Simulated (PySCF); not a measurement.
Choosing a molecule for a target property.

Species are written as SMILES; each is one conformer at its optimised geometry, gas phase, non-relativistic unless stated; the electronic structure was computed with PySCF and density fitting.

Dipoles, sizes and rotational constants follow the conformer. The torsions of the flexible species, by atom-mapped SMILES:
- `[O:1]=[CH:2][O:3][c:4]1[cH:5][n:6][o:7][cH:8]1`: O1–C2–O3–C4 0°, C2–O3–C4–C5 180°
- `[F:1][P:2]([F:3])[P:4]([F:5])[F:6]`: F1–P2–P4–F5 180°

Task: Wanted: HOMO–LUMO gap above 9 eV (CAM-B3LYP/def2-SVPD) and smallest rotational constant below 2 GHz (PBE0-D3(BJ)/def2-SVP), at PBE0-D3(BJ)/def2-SVP geometries. Which candidate meets both?
A. `C[N]([GaH2])C`
B. `O=COc1cnoc1`
C. `[GeH3][c]1ccco1`
D. `FP(F)P(F)F`

Result: B. Computed values:
| species | HOMO–LUMO gap | smallest rotational constant |
| --- | --- | --- |
| C[N]([GaH2])C | 7.72 eV | 2.272 GHz |
| FP(F)P(F)F | 8.02 eV | 1.369 GHz |
| [GeH3][c]1ccco1 | 8.87 eV | 1.107 GHz |
| O=COc1cnoc1 | 9.19 eV | 1.228 GHz |

Task: Wanted: HOMO energy between -10 eV and -7.8 eV (CAM-B3LYP/def2-SVPD) and lowest singlet excitation below 4.7 eV (TDDFT CAM-B3LYP/def2-SVPD), at PBE0-D3(BJ)/def2-SVP geometries. Which candidate meets both?
A. `[Cl][Ga]([Cl])[Cl]`
B. `[GeH3][c]1ccco1`
C. `[H][Ga]([H])[N](C)C`
D. `FP(F)P(F)F`
E. `O=COc1cnoc1`

Result: D. Computed values:
| species | HOMO energy | lowest singlet excitation |
| --- | --- | --- |
| [Cl][Ga]([Cl])[Cl] | -10.93 eV | 6.08 eV |
| O=COc1cnoc1 | -9.11 eV | 5.82 eV |
| FP(F)P(F)F | -8.91 eV | 4.38 eV |
| [GeH3][c]1ccco1 | -7.99 eV | 5.98 eV |
| [H][Ga]([H])[N](C)C | -7.70 eV | 4.98 eV |

Wall times: TDDFT CAM-B3LYP/def2-SVPD (5 runs, 4 to 12 atoms), 22 to 76 s each; PBE0-D3(BJ)/def2-SVP geometry optimisation (4 runs, 6 to 12 atoms), 17 s to 2.4 min each. They ran on one thread of Arm Neoverse V1 (where recorded). The times give a sense of scale, and aren't a controlled comparison. Some hosts were shared with other jobs, which can slow a run.
